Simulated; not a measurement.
Reaction (atomization): `[CH3][AlH][CH]=O` → Al• + 2 C• + 5 H• + O•

Gas-phase electronic energies from the program, PBE0-D4/def2-TZVP geometries. CCSD(T)/CBS adds triple-zeta CCSD(T) − MP2 to the extrapolated MP2 energy (def2 sets, frozen cores). This one scheme is used for every species, atoms too. Open shells (•) are unrestricted, without spin–orbit coupling. Spin–orbit coupling would lower the free atoms: a little for Al, C, O. Each species was taken in one conformer, which may not be the lowest.

| species | CCSD(T)/CBS(def2) energy (Eh) |
| --- | --- |
| `[CH3][AlH][CH]=O` | -396.26377 |
| Al• | -241.93820 |
| C• | -37.79194 |
| H• | -0.50000 |
| O• | -75.00631 |

(1) Work out ΔE.

Largest T1 diagnostic among the species: 0.018.

Answers

(1) ΔE = 5 × (-0.50000) + 2 × (-37.79194) + (-241.93820) + (-75.00631) − (-396.26377) = 1.23538 Eh = +3243.5 kJ/mol.

At CCSD(T), def2-SVP lies −158.9 kJ/mol from the extrapolated value and def2-TZVPP −83.5 kJ/mol: correlation converges slowly with the basis, and small sets miss more of it in the bonded molecule than in its fragments. From PBE to PBE0 (25 % exact exchange), in def2-TZVPP and without D4, ΔE moves by −68.8 kJ/mol: exact exchange takes away binding that semilocal exchange gives to molecules.

For atomizations the MP2-based limit and the directly extrapolated one differ by several kJ/mol either way, and by 10 to 25 for some Ge, Se and Sn compounds, so smaller differences from it don't rank the levels.

Wall-clock times of runs on species here (9 atoms): CCSD(T)/def2-SVP single point, 2.8 s; PBE0-D4/def2-TZVPP single point, 2.9 s; PBE0-D4/def2-TZVP relaxation, 34 s; CCSD(T)/def2-TZVPP single point, 69 s; PBE0-D4/def2-TZVP vibrational analysis, 2.2 min. They ran on 2 threads of Arm Neoverse V1. The hosts were shared, and the program was a development build.
